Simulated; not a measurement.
All-electron atom: the californium ion Cf3+ in [Rn] 5f8.5 6f0.5 (fractional occupations, a model configuration).

Method: Dirac Kohn-Sham, OLYP, spin-unpolarised, spherical densities, point nucleus; open shells are shared between the two j in proportion to 2j + 1; computed with a radial shooting solver on a logarithmic mesh with Libxc functionals.

Energy parts (eV):
| part | energy |
|---|---|
| total | -901171.50 |
| kinetic | 1151160.64 |
| electron-nucleus | -2367194.76 |
| Hartree | 329808.50 |
| exchange-correlation | -14945.88 |

Orbitals (lengths in bohr, moments of r in powers of bohr):
\begin{tabular}{lrrrr}
orbital & occ. & eigenvalue (eV) & <r> & small-component weight \\ \hline
1s1/2 & 2 & -135476.5 & 0.01237 & 1.49e-01 \\
2s1/2 & 2 & -25965.07 & 0.05106 & 3.55e-02 \\
2p1/2 & 2 & -25075.04 & 0.04099 & 3.56e-02 \\
2p3/2 & 4 & -19803.28 & 0.05209 & 2.92e-02 \\
3s1/2 & 2 & -6711.768 & 0.1334 & 1.23e-02 \\
3p1/2 & 2 & -6309.981 & 0.1249 & 1.22e-02 \\
3p3/2 & 4 & -5074.602 & 0.1448 & 1.03e-02 \\
3d3/2 & 4 & -4460.572 & 0.1243 & 1.02e-02 \\
3d5/2 & 6 & -4219.726 & 0.1301 & 9.79e-03 \\
4s1/2 & 2 & -1797.340 & 0.2883 & 4.57e-03 \\
4p1/2 & 2 & -1613.558 & 0.2857 & 4.46e-03 \\
4p3/2 & 4 & -1280.946 & 0.3239 & 3.73e-03 \\
4d3/2 & 4 & -995.3687 & 0.3180 & 3.52e-03 \\
4d5/2 & 6 & -935.7088 & 0.3291 & 3.35e-03 \\
4f5/2 & 6 & -559.1080 & 0.3128 & 3.01e-03 \\
4f7/2 & 8 & -542.7334 & 0.3181 & 2.94e-03 \\
5s1/2 & 2 & -436.4560 & 0.5888 & 1.56e-03 \\
5p1/2 & 2 & -361.8089 & 0.6079 & 1.46e-03 \\
5p3/2 & 4 & -276.9629 & 0.6883 & 1.19e-03 \\
5d3/2 & 4 & -168.7723 & 0.7550 & 9.82e-04 \\
5d5/2 & 6 & -156.1130 & 0.7824 & 9.23e-04 \\
5f5/2 & 3.64286 & -38.5009 & 1.085 & 5.04e-04 \\
5f7/2 & 4.85714 & -36.6895 & 1.114 & 4.82e-04 \\
6s1/2 & 2 & -88.9138 & 1.278 & 3.93e-04 \\
6p1/2 & 2 & -66.2329 & 1.408 & 3.22e-04 \\
6p3/2 & 4 & -51.7278 & 1.635 & 2.39e-04 \\
6d3/2 & 0 & -26.4807 & 2.231 & 1.24e-04 \\
6d5/2 & 0 & -25.2883 & 2.328 & 1.14e-04 \\
6f5/2 & 0.214286 & -10.5916 & 4.661 & 2.87e-05 \\
6f7/2 & 0.285714 & -10.5250 & 4.707 & 2.88e-05 \\
7s1/2 & 0 & -25.7915 & 2.974 & 7.65e-05 \\
\end{tabular}

The highest occupied level is 6f7/2 at -10.525 eV. The configuration is held as typed, so some empty levels lie below it. Summed over all electrons, <r^2> = 59.38 bohr^2, which gives a Langevin (diamagnetic) susceptibility term of -47 x 10^-6 cm^3/mol.

The calculation behind this needed 0.29 s of wall time on one thread (processor not recorded).
